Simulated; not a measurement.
Ti(OiPr)2Cl2 (C₆H₁₄Cl₂O₂Ti): single points at one geometry.

```yaml
crystal:
  periodic: [false, false, false]
  atoms:
    - {symbol: Ti, position_ang: [-1.309333, -0.000707, -0.923465]}
    - {symbol: O, position_ang: [-1.088822, 0.970508, 0.525916]}
    - {symbol: C, position_ang: [-0.971363, 1.051323, 1.941598]}
    - {symbol: C, position_ang: [-0.303423, -0.216576, 2.477044]}
    - {symbol: C, position_ang: [-2.359239, 1.296072, 2.532217]}
    - {symbol: H, position_ang: [-0.316723, 1.929911, 2.153159]}
    - {symbol: H, position_ang: [-0.933555, -1.103387, 2.254018]}
    - {symbol: H, position_ang: [-0.165783, -0.151060, 3.574809]}
    - {symbol: H, position_ang: [0.690823, -0.368197, 2.010410]}
    - {symbol: H, position_ang: [-2.802136, 2.222606, 2.116267]}
    - {symbol: H, position_ang: [-3.030365, 0.447900, 2.285274]}
    - {symbol: H, position_ang: [-2.302969, 1.397706, 3.634497]}
    - {symbol: O, position_ang: [0.132313, -0.969577, -1.198301]}
    - {symbol: C, position_ang: [1.505080, -1.049651, -1.563705]}
    - {symbol: C, position_ang: [2.231810, 0.221580, -1.120581]}
    - {symbol: C, position_ang: [1.594768, -1.301039, -3.068288]}
    - {symbol: H, position_ang: [1.926123, -1.925034, -1.014459]}
    - {symbol: H, position_ang: [1.808052, 1.105284, -1.642848]}
    - {symbol: H, position_ang: [3.311967, 0.156974, -1.360134]}
    - {symbol: H, position_ang: [2.126738, 0.377869, -0.027951]}
    - {symbol: H, position_ang: [1.055613, -2.229718, -3.341260]}
    - {symbol: H, position_ang: [1.135067, -0.456096, -3.621031]}
    - {symbol: H, position_ang: [2.651893, -1.402360, -3.385661]}
    - {symbol: Cl, position_ang: [-1.540409, 1.342085, -2.686958]}
    - {symbol: Cl, position_ang: [-3.046106, -1.346426, -0.550567]}
basis:
  gaussian: {orbitals: def2-SVP, initial_orbitals: start.molden}
hamiltonian: {xc: {name: LC-wPBE, parameters: {omega: 0.1/bohr}}}
scf: {omitted_lower_state_checks: [starts]}
output: {orbitals: {seedname: orbitals}}
```

The file start.molden holds the orbitals of an earlier run on this structure, at another level or in another basis.

```sh
$ dft run in.yaml --threads 2 --pin off --events-out ev --progress --plain --max-ram 32768MiB --backend cuda --devices 0, --max-vram 18GiB
```

Output, abridged:

```
Functional definition: LC-wPBE
  name "LC-wPBE"
  cite "Vydrov & Scuseria, J. Chem. Phys. 125, 234109 (2006) doi:10.1063/1.2409292"
  cite "Heyd & Scuseria, J. Chem. Phys. 120, 7274 (2004) doi:10.1063/1.1668634"
  cite "Ernzerhof & Perdew, J. Chem. Phys. 109, 3313 (1998) doi:10.1063/1.476928"
  cite "Perdew, Burke & Ernzerhof, Phys. Rev. Lett. 77, 3865 (1996) doi:10.1103/PhysRevLett.77.3865"
  parent pbe
  parameter omega = 0.4/bohr
  exchange = pbe_x_sr(omega) + exact_x_lr(omega)
  correlation = pbe_c
  with omega = 0.1/bohr from the input
these checks for a lower state are left out or cut short: starts
2816 factors; their error is unknown
171 factors; integrals over basis functions are off by at most 1.9e-7 eV
mean field evaluation 1: about -58669.1366 eV, gradient 1.5e1 eV
mean field evaluation 2: about -58669.7284 eV, gradient 5.8e-1 eV
mean field evaluation 4: about -58669.5998 eV, gradient 3.8e-1 eV
mean field evaluation 8: about -58669.6001 eV, gradient 1.6e-5 eV
mean field -58669.60007127 eV, -2156.0680349359 hartree, gradient 1.6e-5 eV, S^2 0.000000; 0 other end points of the search recorded, 0 dependent functions left out
reference -58669.60007155 eV, -2156.0680349463 hartree; 61, 61 occupied and 188, 188 virtual orbitals, 2816 factors
Total energy: -58669.60007155 eV, -2156.0680349463 hartree
Checks for a lower state left out: starts
```

Hardware: 2 threads of AMD EPYC 7R13 on a shared host and a share (18 GiB) of an NVIDIA H100 80GB HBM3. Wall time 5.5 s, peak host memory 0.94 GiB.

As the first input, with `gaussian: {orbitals: def2-TZVP, initial_orbitals: start.molden}`, `hamiltonian: {xc: pbe}`, `correlation: {method: rpa}` and without the key `output` (abridged; 9 s):

```
Functional definition: PBE
mean field -58688.28928836 eV, -2156.7548509961 hartree, gradient 3.0e-6 eV, S^2 0.000000
23 core orbitals not correlated: weight in the atoms' cores, before any rotation towards them, 1.000 or more for the frozen orbitals, at most 0.000 for the correlated occupied ones
Total energy: -58677.45190816 eV, -2156.3565846194 hartree
Checks for a lower state left out: starts
```

First input, but with `gaussian: {orbitals: def2-TZVP, fitting: {mean_field: def2-universal-jkfit}, initial_orbitals: start.molden}`, `hamiltonian: {xc: pbe, dispersion: d4}` (abridged; 4.7 s):

```
Functional definition: PBE
mean field -58688.29636083 eV, -2156.7551109046 hartree, gradient 1.6e-5 eV, S^2 0.000000
Total energy: -58689.04313936 eV, -2156.7825545092 hartree
Checks for a lower state left out: starts
```

First input, but with `gaussian: {orbitals: def2-TZVP, fitting: {mean_field: def2-universal-jkfit}, initial_orbitals: start.molden}`, `hamiltonian: {xc: {name: wB97M-V}}` (abridged; 7.5 s):

```
Functional definition: wB97M-V
mean field -58709.55304022 eV, -2157.5362794639 hartree, gradient 9.1e-6 eV, S^2 0.000000
Total energy: -58709.55311941 eV, -2157.5362823740 hartree
Checks for a lower state left out: starts
```

First input, but with `gaussian: {orbitals: def2-TZVP, fitting: {mean_field: def2-universal-jkfit}, initial_orbitals: start.molden}`, `hamiltonian: {xc: pbe0, dispersion: d4}` (abridged; 4.5 s):

```
Functional definition: PBE0
mean field -58691.28455413 eV, -2156.8649249826 hartree, gradient 1.5e-5 eV, S^2 0.000000
Total energy: -58691.93688792 eV, -2156.8888978073 hartree
Checks for a lower state left out: starts
```

Geometry: PBE-D4/def2-SVP.

Correlated methods freeze 23 core orbitals; core or outer-core shells of Ti are correlated, in sets that lack core-valence functions. Single mean-field runs in def2-TZVP are fitted with def2-universal-jkfit.
